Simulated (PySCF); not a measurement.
**NQR parameters of `C#[N]->[Mo](<-[C-]#[O+])(<-[C-]#[O+])(<-[C-]#[O+])(<-[C-]#[O+])<-[C-]#[O+]`, C$_{6}$HMoNO$_{5}$**

Geometry:
| atom | x (Å) | y (Å) | z (Å) |
| --- | --- | --- | --- |
| Mo1 | 0.001 | -0.001 | -0.312 |
| N2 | -0.003 | -0.009 | 1.840 |
| C3 | -0.010 | -0.014 | 2.994 |
| H4 | -0.017 | -0.019 | 4.073 |
| C5 | 0.001 | 0.005 | -2.306 |
| O6 | 0.000 | 0.009 | -3.455 |
| C7 | 2.048 | -0.017 | -0.331 |
| O8 | 3.191 | -0.026 | -0.373 |
| C9 | -2.047 | 0.013 | -0.334 |
| O10 | -3.190 | 0.021 | -0.377 |
| C11 | 0.016 | 2.046 | -0.321 |
| O12 | 0.024 | 3.190 | -0.351 |
| C13 | -0.013 | -2.049 | -0.332 |
| O14 | -0.021 | -3.192 | -0.370 |

Method: field gradients with picture change at PBE0/pcSseg-1 (x2c-TZVPall-2c with s functions decontracted on Mo), spin–orbit X2C-1e with SNSO screening, gas phase, finite nuclei, PBE0-D3(BJ)/def2-SVP geometry; PySCF 2.14.0.

Quadrupole moments (barn): 95Mo -0.022, 17O -0.02558, 14N 0.02044. Density functionals give field gradients at transition metals only roughly, most of all for d10 centres.

**Question.** Give Vzz, the asymmetry η and eQq/h.

**Answer.** 
| nucleus | atoms | Vzz (au) | η | eQq/h (MHz) |
| --- | --- | --- | --- | --- |
| 95Mo | Mo1 | 0.708 | 0.00 | -3.66 |
| 17O | O6 | -0.157 | 0.00 | 0.95 |
| 17O | O8/O10/O12/O14 | -0.273 | 0.03 | 1.64 |
| 14N | N2 | -0.693 | 0.00 | -3.33 |

**Question.** What do the heavy atoms' gradients become without picture change?

**Answer.** 
```csv
atoms,with picture change,without
Mo1,0.708,0.739
```

Vzz in au. Without picture change the untransformed operator acts on decoupled orbitals, whose amplitude near the nucleus is too large.

The PySCF run behind this (14 atoms in its input) took 15 min of wall time on one thread of Arm Neoverse V1, with a peak memory of 2.2 GiB. The host was shared with other jobs.
